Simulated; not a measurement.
Polarisabilities and homonuclear dispersion coefficients (atomic units). Level of theory: scalar-relativistic Kohn-Sham, LDA (Slater exchange, VWN5 correlation), spin-polarised, spherical densities, finite nucleus; Fermi nuclear charge, rms radius of each element as measured or else 0.836 A^(1/3) + 0.57 fm (a radial shooting solver on a logarithmic mesh with Libxc functionals). Response by self-consistent Sternheimer equations with the Hartree and adiabatic LDA kernel, the relativistic mass of each level held fixed and spin-orbit coupling left out. "Uncoupled" leaves out the induced potential. Quadrupole and octupole values are given only where no p, d or f shell is open.

species  configuration  alpha1 (bohr^3)  alpha1, uncoupled  alpha2 (bohr^5)  alpha3 (bohr^7)          C6          C8  recommended alpha1
He                [He]            1.657              1.807            3.576            18.62       1.864       21.43   1.38375 +/- 2e-05
Li+               [He]           0.2149             0.2297           0.1429           0.2337     0.09109      0.3326                   -
Be2+              [He]          0.05663            0.05967          0.01803          0.01434     0.01252     0.02218                   -
B3+               [He]          0.02092            0.02183         0.003892         0.001825    0.002835    0.002955                   -
C4+               [He]         0.009434           0.009781         0.001149        0.0003552   0.0008643   0.0005924                   -
N5+               [He]         0.004859           0.005013        0.0004173       0.00009134   0.0003201   0.0001544                   -
O6+               [He]         0.002751           0.002827        0.0001754       0.00002861   0.0001350  0.00004822                   -
F7+               [He]         0.001671           0.001713       0.00008223       0.00001038  0.00006289  0.00001743                   -
Ne8+              [He]         0.001073           0.001097       0.00004196        4.221e-06  0.00003210   7.183e-06                   -

Recommended values: Schwerdtfeger and Nagle, table of static dipole polarisabilities (2023 update), measured or computed.

Timing: 9 timed runs behind this needed 0.11 to 0.12 s of wall time each (median 0.12 s), on one thread (processor not recorded).
